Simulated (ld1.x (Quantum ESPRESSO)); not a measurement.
**As: ultrasoft pseudisation with PBE, scalar-relativistic reference atom.**

The input file (ld1.x (Quantum ESPRESSO) 7.5):

```
&input
   title='As', zed=33., rel=1, dft='PBE', iswitch=3,
   config='[Ar] 3d10 4s1.75 4p3.25',
   nld=3, rlderiv=1.85, eminld=-5.0, emaxld=5.0, deld=0.02
 /
 &inputp
   pseudotype=3, tm=.true., lloc=-1, rcloc=1.25,
   nlcc=.true., rcore=1.15,
   which_augfun='PSQ', rmatch_augfun=1.15,
   file_pseudopw='As.UPF', file_wfcaegen='ae.wfc', file_wfcncgen='nc.wfc', file_beta='beta', file_chi='chi', file_wfcusgen='us.wfc'
 /
6
4S  1  0   1.75   0.00  1.30  1.60  0.0
4S  1  0   0.00   0.25  1.30  1.60  0.0
4P  2  1   3.25   0.00  1.30  1.70  0.0
4P  2  1   0.00   2.95  1.30  1.70  0.0
3D  3  2  10.00   0.00  1.15  1.25  0.0
3D  3  2   0.00   0.40  1.15  1.25  0.0
 &test
   configts(1)='3d10 4s1.75 4p3.25'
 /
```

Command:

```bash
ld1.x < As.in > As.out
```

The program printed (shortened: banner, matrices, multipoles, cross overlaps and the repeated all-electron block are left out):

```
Program LD1 v.7.5
     --------------------------- All-electron run ----------------------------

     As
     scalar relativistic calculation

     atomic number is 33.00
     dft =PBE   lsd =0 sic =0 latt =0  beta=0.20 tr2=1.0E-14
     Exchange-correlation= PBE
                           (   1   4   3   4   0   0   0)
     mesh =1209 r(mesh) =  99.83237 a.u. xmin = -7.00 dx = 0.01250
     1 Ry =  13.60569312 eV, c = 137.03599908

     n l     nl                  e(Ry)          e(Ha)          e(eV)
     1 0     1S 1( 2.00)      -861.4019      -430.7010    -11719.9706
     2 0     2S 1( 2.00)      -109.3062       -54.6531     -1487.1862
     2 1     2P 1( 6.00)       -95.8480       -47.9240     -1304.0784
     3 0     3S 1( 2.00)       -14.0192        -7.0096      -190.7406
     3 1     3P 1( 6.00)        -9.8570        -4.9285      -134.1108
     3 2     3D 1(10.00)        -3.0185        -1.5092       -41.0682
     4 0     4S 1( 1.75)        -1.0819        -0.5410       -14.7206
     4 1     4P 1( 3.25)        -0.3940        -0.1970        -5.3608

     final scf error:  4.4E-15 reached in  39 iterations

     Etot =   -4521.445418 Ry,   -2260.722709 Ha,  -61517.398832 eV

     Ekin =    4608.493486 Ry,    2304.246743 Ha,   62701.748126 eV
     Encl =  -10897.457882 Ry,   -5448.728941 Ha, -148267.467769 eV
     Eh   =    1934.704755 Ry,     967.352377 Ha,   26322.999177 eV
     Exc  =    -167.185776 Ry,     -83.592888 Ha,   -2274.678366 eV

     normalization and overlap integrals

     s(1S/1S) =  1.000000  <r> =   0.0455  <r2> =    0.0028  r(max) =   0.0296
     s(2S/2S) =  1.000000  <r> =   0.2028  <r2> =    0.0485  r(max) =   0.1701
     s(2P/2P) =  1.000000  <r> =   0.1772  <r2> =    0.0385  r(max) =   0.1358
     s(3S/3S) =  1.000000  <r> =   0.5983  <r2> =    0.4125  r(max) =   0.5239
     s(3P/3P) =  1.000000  <r> =   0.6171  <r2> =    0.4476  r(max) =   0.5239
     s(3D/3D) =  1.000000  <r> =   0.6779  <r2> =    0.5814  r(max) =   0.4740
     s(4S/4S) =  1.000000  <r> =   1.9335  <r2> =    4.3088  r(max) =   1.6136
     s(4P/4P) =  1.000000  <r> =   2.5357  <r2> =    7.6351  r(max) =   1.9709

     ------------------------ End of All-electron run ------------------------

     --------------------- Generating US pseudopotential ---------------------

      Generating local potential from pseudized AE potential:
      Matching radius rcloc =   1.2500

      Local pseudo, rcloc= 1.257 Estimated cut-off energy=    15.59 Ry

      Computing core charge for nlcc:

       r > 1.15 : true rho core
       r < 1.15 : rho core = a sin(br)/r    a=   3.19  b=   2.40

      Integrated core pseudo-charge :   1.87
      Wfc-us  4S rcutus= 1.614  Estimated cut-off energy=    17.06 Ry
      Wfc-us  4S rcutus= 1.614  Estimated cut-off energy=    19.18 Ry
      Wfc-us  4P rcutus= 1.696  Estimated cut-off energy=    25.28 Ry
      Wfc-us  4P rcutus= 1.696  Estimated cut-off energy=    31.76 Ry
      Wfc-us  3D rcutus= 1.257  Estimated cut-off energy=    75.65 Ry
      Wfc-us  3D rcutus= 1.257  Estimated cut-off energy=   135.18 Ry

     Q pseudized with Bessel functions
     Expected ecutrho=     334.9469 due to l1=  2   l2=  2

     ------------------- End of pseudopotential generation -------------------

     Computing logarithmic derivative in   1.83999
     Computing logarithmic derivative in   1.83999
     Computing the partial wave expansion
     R is outside the sphere for l=    0 j= 0.00
     R is outside the sphere for l=    0 j= 0.00
     R is outside the sphere for l=    1 j= 0.00
     R is outside the sphere for l=    1 j= 0.00
     R is outside the sphere for l=    2 j= 0.00
     R is outside the sphere for l=    2 j= 0.00

     ---------------------- Testing the pseudopotential ----------------------

     As
     scalar relativistic calculation

     atomic number is 33.00   valence charge is 15.00
     dft =PBE   lsd =0 sic =0 latt =0  beta=0.20 tr2=1.0E-14
     mesh =1209 r(mesh) =  99.83237 xmin = -7.00 dx = 0.01250

     n l     nl             e AE (Ry)        e PS (Ry)    De AE-PS (Ry)
     3 2     3D   1(10.00)       -3.01846       -3.01846        0.00000
     1 0     4S   1( 1.75)       -1.08195       -1.08195        0.00001
     2 1     4P   1( 3.25)       -0.39401       -0.39401        0.00000

     eps = 6.5E-15  iter =  4

     Etot =   -4521.445418 Ry,   -2260.722709 Ha,  -61517.398832 eV
     Etotps =  -225.986756 Ry,    -112.993378 Ha,   -3074.706454 eV

     Ekin =      53.512404 Ry,      26.756202 Ha,     728.073347 eV
     Encl =    -514.557582 Ry,    -257.278791 Ha,   -7000.912560 eV
     Ehrt =     197.107388 Ry,      98.553694 Ha,    2681.782639 eV
     Ecxc =     -30.012409 Ry,     -15.006204 Ha,    -408.339624 eV
     (Ecc =      -2.047106 Ry,      -1.023553 Ha,     -27.852295 eV)
     Epseu=      67.963443 Ry,      33.981721 Ha,     924.689744 eV

     ---------------------- End of pseudopotential test ----------------------
```

Generation and configuration tests took about 2.2 s on one core of a shared server CPU.
